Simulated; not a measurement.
Two structures, one formula

Two relaxed structures of CH$_{5}$B$_{2}$N, closed shell (PBE0-D4/def2-TZVP; forces vanish, vibrations not checked).

A:

```csv
atom,x (Å),y (Å),z (Å)
B1,-1.2417,1.0214,0.4945
C2,0.1250,1.1199,0.5119
B3,0.7354,-0.0368,-0.3292
N4,0.2346,-1.3454,-0.2921
H5,-2.4002,0.8451,0.3940
H6,0.7540,1.9510,0.8024
H7,1.6579,0.1797,-1.0671
H8,0.5883,-2.0750,-0.8857
H9,-0.4532,-1.6600,0.3713
```

B:

```tsv
atom	x (Å)	y (Å)	z (Å)
B1	-0.9181	0.3056	0.1954
C2	0.7465	0.1244	-0.2452
B3	0.3332	1.1460	0.7362
N4	-0.1481	-1.0347	-0.0111
H5	-1.9275	0.4411	-0.4281
H6	0.7722	2.2058	1.0361
H7	1.3573	0.0540	-1.1412
H8	-0.3852	-1.6052	-0.8175
H9	0.1009	-1.6102	0.7801
```

Basis: def2-TZVPP; cores frozen in the correlated methods. B3LYP uses VWN-RPA correlation.

**Question.** Which structure is lower at CCSD(T), and by how much? (Judge from chemistry; the value comes from the calculation.)

**Answer.** Computed: A, by 31.30 kcal/mol (electronic energy, against the other). By their contacts, A is CH₅B₂N ([BH][CH][BH][NH2]) and B is CH₅B₂N ([BH]1[BH]2[NH2][CH]12).

All methods give the same order:

| method | E(B) − E(A) (kcal/mol) |
| --- | --- |
| PBE-D4 | 27.06 |
| r2SCAN-D4 | 30.34 |
| PBE0-D4 | 26.87 |
| B3LYP-D4 | 35.11 |
| wB97M-V | 30.96 |
| HF | 41.86 |
| MP2 | 29.87 |
| CCSD | 32.49 |
| CCSD(T) | 31.30 |

No T1 diagnostic of these runs exceeds 0.016.

Labels in which every atom is bracketed show which atoms are joined, not bond orders.

For scale, one of the runs: CCSD(T)/def2-TZVPP, 194 basis functions, launched by `dft run in.yaml --threads 2 --pin off --events-out ev --progress --plain --max-ram 4352MiB`. Time: 46 s of wall clock on 2 CPU threads of an AMD EPYC 7R13; the host was shared. Peak host memory: 2.3 GiB.
